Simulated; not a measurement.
All-electron atom: Hs in [Hg] 5f14 6p4 6d6 7s2 7d2 (not the ground configuration). Method: Dirac Kohn-Sham, PBE, spin-unpolarised, spherical densities, finite nucleus; open shells fill j = l - 1/2 first; Fermi nuclear charge, rms radius 5.97 fm (estimated from 0.836 A^(1/3) + 0.57 fm); computed with a radial shooting solver on a logarithmic mesh with Libxc functionals.

Radial electron density D(r) = 4 pi r^2 rho(r):

```
   r/bohr * D(r) (the largest magnitude, 218, reaches the edge; | marks zero)
0.0004656 |     *
0.0005552 |       *
0.0006567 |        *
0.0007831 |          *
0.0009264 |             *
 0.001105 |               *
 0.001307 |                  *
 0.001558 |                      *
 0.001843 |                         *
 0.002198 |                              *
 0.002621 |                                  *
   0.0031 |                                      *
 0.003697 |                                         *
 0.004373 |                                            *
 0.005215 |                                              *
 0.006169 |                                               *
 0.007356 |                                              *
 0.008702 |                                            *
  0.01038 |                                          *
  0.01237 |                                        *
  0.01464 |                                       *
  0.01745 |                                         *
  0.02065 |                                            *
  0.02462 |                                                 *
  0.02912 |                                                     *
  0.03473 |                                                     *
  0.04108 |                                                   *
  0.04899 |                                              *
  0.05841 |                                            *
   0.0691 |                                               *
   0.0824 |                                                    *
  0.09747 |                                                      *
   0.1162 |                                                 *
   0.1375 |                                        *
   0.1639 |                                     *
   0.1939 |                                       *
   0.2313 |                                         *
   0.2758 |                                   *
   0.3262 |                        *
    0.389 |                 *
   0.4601 |                *
   0.5487 |                *
   0.6491 |              *
    0.774 |          *
   0.9156 |       *
    1.092 |    *
    1.302 |  *
     1.54 | *
    1.836 | *
    2.172 |*
     2.59 |*
    3.064 *
    3.654 *
    4.322 *
    5.154 *
    6.146 *
     7.27 *
    8.669 *
    10.26 *
    12.23 *
    14.47 *
    17.25 *
    20.41 *
```

D(r) has 6 maxima, at r = 0.00617, 0.0328, 0.0944, 0.224, 0.519, 5.90 bohr, and minima at 0.0143, 0.0575, 0.163, 0.446, 4.91 bohr, inside which lie 2.21, 10.61, 30.30, 63.57, 106.37 electrons.

The calculation behind this needed 0.28 s on one thread (processor not recorded).
